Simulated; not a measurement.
Reactions of `O[SiH](F)C[SiH3]`.

Program: an electronic-structure code. Geometries: PBE0-D4/def2-TZVP. ΔE: electronic, gas phase. CCSD(T)/CBS is the MP2 limit (def2-TZVPP, def2-QZVPP) plus CCSD(T) − MP2 in def2-TZVPP, frozen cores. This one scheme is used for every species. Elements past krypton have def2 core potentials. For Sb outer-core shells are correlated without core-valence functions, which leaves a few kJ/mol of doubt a bond. Each species was taken in one conformer, which may not be the lowest.

Q: Order these by ΔE at CCSD(T)/CBS, lowest first. (Estimate.)
A. `O[SiH](F)C[SiH3]` + `CBO` → `CBO[SiH](O)F` + `C[SiH3]`
B. `O[SiH](F)C[SiH3]` + `BS` → `[SiH3]CBS` + `O[SiH2]F`
C. `O[SiH](F)C[SiH3]` + HCl → `O[SiH](F)CCl` + SiH₄
D. `O[SiH](F)C[SiH3]` + `CN[SiH2]Cl` → `CN([SiH2]Cl)[SiH](O)F` + `C[SiH3]`
E. `O[SiH](F)C[SiH3]` + `CBO` → `CB(O)[SiH3]` + `C[SiH](O)F`
F. `O[SiH](F)C[SiH3]` + PH₃ → `[SiH3]P` + `C[SiH](O)F`
G. `O[SiH](F)C[SiH3]` + `[OH][SbH2]` → `[SiH3]C[O][SbH2]` + `O[SiH2]F`

A: A (-102.0 kJ/mol), D (-62.5 kJ/mol), F (-17.5 kJ/mol), B (-1.7 kJ/mol), E (+25.9 kJ/mol), C (+78.1 kJ/mol), G (+129.4 kJ/mol).

Largest T1 diagnostic: 0.015, for `BS`.

Wall-clock times of runs on species here: PBE0-D4/def2-TZVP vibrational analysis (15 runs), 1.5 s to 3.5 min each. They ran on 2 to 4 threads of various AMD EPYC, Arm Neoverse and Intel Xeon processors (where recorded). Some shared hosts; development build.
